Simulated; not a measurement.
Program: an electronic-structure code. Geometries: PBE0-D4/def2-TZVP. ΔE: electronic, gas phase. CCSD(T)/CBS is the MP2 limit (def2-TZVPP, def2-QZVPP) plus CCSD(T) − MP2 in def2-TZVPP, frozen cores. This one scheme is used for every species. Functionals use def2-TZVPP. One conformer a species, not always the lowest.

Consider the formal exchange of groups at a C–O bond: `N#CC(N)O[SiH3]` + `BC` → `CBC(N)C#N` + silanol.

```csv
species,PBE0 energy (Eh)
`N#CC(N)O[SiH3]`,-553.72912
`BC`,-65.86804
`CBC(N)C#N`,-252.64086
`O[SiH3]`,-366.98944
```

Question: Work out ΔE.

Answer: ΔE = (-252.64086) + (-366.98944) − (-553.72912) − (-65.86804) = -0.03314 Eh = -87.0 kJ/mol. CCSD(T)/CBS gives -87.1 kJ/mol.

Largest T1 diagnostic among the species: 0.013.

In def2-TZVPP, CCSD(T) changes the Hartree–Fock value by −11.0 kJ/mol (the triples alone add +0.2 kJ/mol) and MP2 changes it by −17.4 kJ/mol.

Wall times of runs on species here: CCSD(T)/def2-TZVPP single point (4 runs), 5.5 s to 5.3 min each. They ran on 2 to 4 threads of Arm Neoverse V1 or Arm Neoverse V2 (where recorded). Some shared hosts; development build.
